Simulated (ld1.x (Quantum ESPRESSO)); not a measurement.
What one change does to a pseudopotential (thorium, TM)

* Element: thorium (Th)
* Generator: ld1.x (Quantum ESPRESSO) 7.5
* Type: norm-conserving Troullier–Martins (Kleinman–Bylander form)
* Functional: PBEsol
* Relativity: scalar-relativistic
* Frozen core: [Xe] 4f14 5d10 6s2
* Valence charge: 10
* Reference configuration: 5f0 6p6 6d2 7s2 7p0
* Partial waves: 6p (bound): rc 3.05 bohr; 6d (bound): rc 2.55 bohr; 5f (bound, empty): rc 1.90 bohr; 7s (bound): rc 2.80 bohr
* Local potential: the s channel
* Core correction: Bessel-smoothed model core, default radius (core density twice the valence density)

Change: wave 7s (bound): rc 2.80 bohr becomes 7s (bound): rc 3.72 bohr.

Cutoffs: the cutoffs (Ry, on a coarse ladder) from which the occupation-weighted sum of valence levels, in a spherical-Bessel basis at the reference potential, stays within 10 and 1 mRy of its value at 400 Ry; they do not see the model core or the augmentation charge, which bear on the density cutoff. Errors are all-electron minus pseudo energies relative to the spin-unpolarised reference configuration.

Problem. What does the change do?

Solution. The potential gets softer (15 Ry and 30 Ry → 10 Ry and 18 Ry); of the 7 tests that both files solve, the error grows in 6 and shrinks in 0 by more than 15 % and 0.3 meV (median size 28.1 → 31.8 meV); neither file shows a bound ghost. A larger radius leaves more room for a smooth pseudo-wave, so fewer plane waves are needed. More of the atom is replaced by a form fitted at one configuration, so other configurations suffer.

| quantity | base | changed |
| --- | --- | --- |
| cutoff, loose | 15 Ry | 10 Ry |
| cutoff, tight | 30 Ry | 18 Ry |
| loose cutoff by channel (10 mRy a level) | p 8 Ry, d 8 Ry, s 8 Ry | p 8 Ry, d 8 Ry, s 6 Ry |
| bound ghosts | none | none |
| error for 5f0 6p6 6d2 7s1 7p0, meV [ΔE 6.93 eV] | -0.6 | -5.6 |
| error for 5f0 6p6 6d2 7s0 7p0, meV [ΔE 19.13 eV] | -21 | -32 |
| error for 5f0 6p6 6d1 7s0 7p0, meV [ΔE 37.94 eV] | -36 | -31 |
| error for 5f0 6p6 6d3 7s1 7p0, meV [ΔE 1.44 eV] | -12 | -20 |
| error for 5f1 6p6 6d2 7s0 7p0, meV [ΔE 7.99 eV] | -308 | -497 |
| error for 5f0 6p6 6d3 7s0 7p0, meV [ΔE 7.85 eV] | -28 | -48 |
| error for 5f0 6p6 6d2 7s0 7p1, meV [ΔE 10.99 eV] | -397 | -553 |

Base: The cutoffs count occupied waves only; the empty 5f level needs 70 Ry at the loose tolerance. Changed file: The cutoffs count occupied waves only; the empty 5f level needs 70 Ry at the loose tolerance.

Run times: of two timed runs behind this, the shorter needed 1.9 s of wall time and the longer 2.7 s, on one thread (processor not recorded).
